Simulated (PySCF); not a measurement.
H₆ClNSi₂ (SMILES N[SiH2][SiH2]Cl), singlet, geometry from GFN2-xTB; PBE0/6-31G* in PySCF.

A correct input:

PySCF was given this input:
```python
from pyscf import gto, scf, dft

mol = gto.M(
    atom='''
Si    0.79388797    0.35786447   -0.75697685
Cl    1.73683234    0.19744236    1.04440163
Si   -1.33612925   -0.55959264   -0.64537585
N    -2.33019624   -0.05776733    0.67351902
H     0.85450507    1.79219770   -1.06462196
H     1.69178604   -0.29449976   -1.71358235
H    -2.10558469   -0.17249243   -1.83135875
H    -1.30312366   -2.01992135   -0.51354302
H    -2.70621473    0.87684881    0.67689742
H    -2.05476619   -0.31008747    1.60968539
''',
    basis='6-31g*',
    verbose=4,
)

mf = dft.RKS(mol)
mf.xc = 'pbe0'
mf.kernel()
```

It converges to -1097.07826 Eh.

Edit:
```diff
 mf = dft.RKS(mol)
-mf.xc = 'pbe0'
+mf.xc = '0.25*HF + PBE, PBE'
 mf.kernel()
```

Q: What happens when this is run?

A: The exchange weights add up to more than one. The run ends without an error, but with the wrong result: -1116.31133 Eh against -1097.07826 Eh for the correct input (-19.23 Eh). Signs: functional in use 0.25*HF + PBE, PBE in place of pbe0.

Edit:
```diff
 mf = dft.RKS(mol)
-mf.xc = 'pbe0'
+mf = mf.define_xc_('0.25*HF + 0.75*PBE, PBE', xctype='GGA')
 mf.kernel()
```

Q: Predict the outcome of the edited job.

A: The hybrid was given through define_xc_ with an HF term. The run ends without an error, but the exact-exchange term is dropped: -1077.87213 Eh against -1097.07826 Eh for the correct input.

Edit:
```diff
 mf = dft.RKS(mol)
-mf.xc = 'pbe0'
+mf.xc = '25*HF + 0.75*PBE, PBE'
 mf.kernel()
```

Q: Predict the outcome of the edited job.

A: Exact exchange was typed in per cent. The run doesn't converge: `SCF not converged.`.
